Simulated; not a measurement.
Isolated molecules relaxed with PBE0-D4/def2-TZVP; ΔE leaves out vibrations. CCSD(T)/CBS is the MP2 limit (def2-TZVPP, def2-QZVPP) plus CCSD(T) − MP2 in def2-TZVPP, frozen cores. This one scheme is used for every species. DFT in def2-TZVPP. B3LYP here is the variant with VWN-RPA as its local correlation; programs differ in this. For Ge outer-core shells are correlated without core-valence functions, which leaves a few kJ/mol of doubt a bond. Scalar relativity is left out up to krypton. One conformer a species, not always the lowest.

`[CH3][Ge][O][SiH3]` + H–F → `[F][Ge][O][SiH3]` + CH₄  (ligand exchange at a Ge–C bond)

```csv
level,ΔE (kJ/mol)
PBE-D4,-156.2
r2SCANh-D4,-160.9
revPBE,-160.6
B3LYP,-169.4
LC-ωPBE,-160.7
MP2/def2-SVP,-168.0
HF/def2-TZVPP,-168.8
MP2/def2-QZVPP,-149.1
```

**Question.** What does CCSD(T)/CBS give? (An estimate is asked.)

**Answer.** Computed: -148.2 kJ/mol. The listed levels differ from it by -8.0, -12.7, -12.4, -21.2, -12.5, -19.8, -20.6, -0.9 kJ/mol.

Largest T1 diagnostic among the species: 0.015.

From BLYP to BHLYP (50 % exact exchange), in def2-TZVPP and without D4, ΔE moves by +7.0 kJ/mol. The D4 term adds +5.3 kJ/mol with B3LYP and +2.9 kJ/mol with PBE0; it sums over pairs of atoms, weighted by their polarisabilities, and B3LYP, whose exchange is more repulsive, gets the larger term. Leaving LDA and LC-ωPBE aside and taking each functional with its dispersion term where it has one, the values, not all of them listed here, spread over 19.2 kJ/mol, from B97M-V to PBE-QIDH. LDA lies +7.4 kJ/mol from PBE without D4.

CCSD(T)/CBS has its own doubt, a few kJ/mol and more with outer-core shells, so smaller differences from it don't rank the levels.

Wall-clock times of runs on species here (2 to 10 atoms): PBE-D4/def2-TZVPP single point (4 runs), 0.2 to 4.9 s each; r2SCANh-D4/def2-TZVPP single point (4 runs), 0.45 to 11 s each; B97M-V/def2-TZVPP single point (4 runs), 0.45 to 12 s each; PBE0-D4/def2-TZVP vibrational analysis (4 runs), 1.2 s to 7.9 min each. They ran on 2 to 4 threads of Arm Neoverse V1 (where recorded). Some hosts were shared, and the program was a development build.
